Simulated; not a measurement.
The numbers below are computed, except where a source is named.
The niobium ion Nb2+, configuration [Kr] 4d2 5s1 (not the ground configuration).

Code: a radial shooting solver on a logarithmic mesh with Libxc functionals. Model: scalar-relativistic Kohn-Sham, r2SCAN, spin-polarised, spherical densities, finite nucleus; open shells are filled with parallel spins first (spin-orbit coupling, left out, can overturn this in heavy ions); meta-GGA in the generalised Kohn-Sham scheme; Fermi nuclear charge, rms radius 4.324 fm.

Energy parts (eV):
| part | energy |
|---|---|
| total | -103929.425 |
| kinetic | 107013.625 |
| electron-nucleus | -249545.365 |
| Hartree | 41827.254 |
| exchange-correlation | -3224.939 |

Orbitals (lengths in bohr, moments of r in powers of bohr; <r^-3> diverges for s and p1/2; r(90%) holds 90 % of the orbital's charge):
| orbital | occ. | eigenvalue (eV) | r(90%) | <r^-3> | <1/r> |
|---|---|---|---|---|---|
| 1s up | 1 | -18872.37 | 0.0647 | - | 42.39 |
| 1s down | 1 | -18872.36 | 0.0647 | - | 42.39 |
| 2s up | 1 | -2670.769 | 0.244 | - | 9.542 |
| 2s down | 1 | -2670.435 | 0.244 | - | 9.543 |
| 2p up | 3 | -2384.594 | 0.224 | 2347 | 9.272 |
| 2p down | 3 | -2384.350 | 0.224 | 2347 | 9.272 |
| 3s up | 1 | -469.1689 | 0.653 | - | 3.263 |
| 3s down | 1 | -469.0205 | 0.653 | - | 3.262 |
| 3p up | 3 | -374.7021 | 0.673 | 385.1 | 3.095 |
| 3p down | 3 | -374.5176 | 0.673 | 384.8 | 3.095 |
| 3d up | 5 | -220.8480 | 0.693 | 50.43 | 2.853 |
| 3d down | 5 | -220.5334 | 0.693 | 50.41 | 2.853 |
| 4s up | 1 | -82.1331 | 1.68 | - | 1.172 |
| 4s down | 1 | -80.4022 | 1.67 | - | 1.179 |
| 4p up | 3 | -57.2708 | 1.90 | 52.79 | 1.040 |
| 4p down | 3 | -55.2719 | 1.88 | 54.14 | 1.051 |
| 4d up | 2 | -22.6780 | 2.78 | 3.895 | 0.7407 |
| 4d down | 0 | -19.6717 | 2.69 | 4.269 | 0.7687 |
| 5s up | 1 | -19.2496 | 4.19 | - | 0.4415 |

The highest occupied level is 5s up at -19.250 eV. The configuration is held as typed, so some empty levels lie below it. Spin moment in Bohr magnetons: 3. Summed over all electrons, <r^2> = 35.60 bohr^2, which gives a Langevin (diamagnetic) susceptibility term of -28.2 x 10^-6 cm^3/mol. The spin density at the nucleus is 15.96 e/bohr^3 (1s 0.18, 2s -0.52, 3s 0.52, 4s -1.78, 5s 17.55). The density falls to 0.001 e/bohr^3 at r = 4.07 bohr. The electron density at the nucleus is 8.403e+04 e/bohr^3 (large components only).

Time and hardware: the run behind this took 0.27 s of wall time on one thread (processor not recorded).
